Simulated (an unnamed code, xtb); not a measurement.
Two isomers of C4H10SSi2

Structure X: `CC#C[Si@H](C)S[SiH3]`, a singlet. Structure Y: `CS[Si@@H]1C=C[SiH2]C1`, a singlet. Both are isolated molecules in the gas phase, relaxed with B3LYP/def2-SVP, each in the lowest conformer that the search found.

X (Å):

```yaml
atoms:
  - { symbol: C, position_ang: [-1.4643, 1.0694, 1.8207] }
  - { symbol: C, position_ang: [-0.7221, 0.8978, 0.5793] }
  - { symbol: C, position_ang: [-0.0999, 0.7541, -0.4611] }
  - { symbol: C, position_ang: [0.4446, -1.0917, -2.8458] }
  - { symbol: S, position_ang: [2.9858, 0.5340, -1.6341] }
  - { symbol: Si, position_ang: [0.8431, 0.5446, -2.0173] }
  - { symbol: Si, position_ang: [3.2584, 2.3862, -0.5531] }
  - { symbol: H, position_ang: [-1.7559, 0.0954, 2.2475] }
  - { symbol: H, position_ang: [-2.3838, 1.6556, 1.6570] }
  - { symbol: H, position_ang: [-0.8572, 1.5983, 2.5741] }
  - { symbol: H, position_ang: [0.5156, 1.6901, -2.9130] }
  - { symbol: H, position_ang: [0.6849, -1.9352, -2.1804] }
  - { symbol: H, position_ang: [1.0206, -1.2055, -3.7778] }
  - { symbol: H, position_ang: [-0.6288, -1.1376, -3.0915] }
  - { symbol: H, position_ang: [4.7245, 2.6470, -0.5599] }
  - { symbol: H, position_ang: [2.5456, 3.5113, -1.2248] }
  - { symbol: H, position_ang: [2.7850, 2.2908, 0.8566] }
```

Y (Å):

```yaml
atoms:
  - { symbol: C, position_ang: [0.5034, -0.5325, -1.2959] }
  - { symbol: C, position_ang: [1.0942, 2.2242, 1.0549] }
  - { symbol: C, position_ang: [0.6600, 1.7921, 2.2601] }
  - { symbol: C, position_ang: [-1.7628, 1.8009, 0.6263] }
  - { symbol: S, position_ang: [0.3066, 1.1378, -2.0420] }
  - { symbol: Si, position_ang: [-0.1981, 2.3366, -0.3158] }
  - { symbol: Si, position_ang: [-1.1843, 1.4002, 2.3896] }
  - { symbol: H, position_ang: [1.2598, -0.5313, -0.4984] }
  - { symbol: H, position_ang: [-0.4496, -0.9142, -0.9014] }
  - { symbol: H, position_ang: [0.8393, -1.1969, -2.1037] }
  - { symbol: H, position_ang: [-0.3017, 3.7069, -0.8955] }
  - { symbol: H, position_ang: [2.1520, 2.4764, 0.8973] }
  - { symbol: H, position_ang: [1.3608, 1.6938, 3.1011] }
  - { symbol: H, position_ang: [-1.8502, 2.2483, 3.4246] }
  - { symbol: H, position_ang: [-1.4161, -0.0284, 2.7660] }
  - { symbol: H, position_ang: [-2.5020, 2.6183, 0.6229] }
  - { symbol: H, position_ang: [-2.2414, 0.9344, 0.1433] }
```

Estimate E(Y) − E(X) at the level CCSD(T)/def2-SVP + ΔMP2/def2-TZVPP.

Calculated at CCSD(T)/def2-SVP + ΔMP2/def2-TZVPP: E(Y) − E(X) = −7.7 kcal/mol, so structure Y lies lower.

The same difference at several levels:

```
                             level        geometry  E(Y) − E(X) (kcal/mol)  departure from the last row (kcal/mol)  job, with rough time for the two
                    B3LYP/def2-SVP  B3LYP/def2-SVP                      −5.3                                    +2.4             optimisation, 3.5 min
                       HF/def2-SVP  B3LYP/def2-SVP                      −1.1                                    +6.6           part of the CCSD(T) run
                      MP2/def2-SVP  B3LYP/def2-SVP                      −4.0                                    +3.7           part of the CCSD(T) run
                  CCSD(T)/def2-SVP  B3LYP/def2-SVP                      −5.8                                    +1.9                      single point
CCSD(T)/def2-SVP + ΔMP2/def2-TZVPP  B3LYP/def2-SVP                      −7.7                                                     single point, 2.6 min
```

As drawn, Y has 1 C–S, 2 C–Si, 1 C=C, 1 C–H in place of 1 C–C, 1 C≡C, 1 S–Si, 1 Si–H. Structure X has no ring, Y a 5-membered ring.

None of the levels shown reverses the order. The largest departure from CCSD(T)/def2-SVP + ΔMP2/def2-TZVPP is that of HF/def2-SVP, 6.6 kcal/mol. A small imaginary or near-zero mode remains, so no thermal terms are given. Levels run at GFN2-xTB geometries aren't shown. The last row adds to CCSD(T) the change of the MP2 difference between the two basis sets, here −1.9 kcal/mol.

The correlated steps freeze 19 core orbitals. Programs: unnamed code, xtb 6.7.1; the last row on 4 threads of Arm Neoverse N1 on a shared host.

Wall times with 17 atoms in the input: unnamed code (10 runs), 0.36 s to 2 min each. They ran on 4 threads of Arm Neoverse N1. The machines were shared, so the times are rough. The unnamed code was a development build.
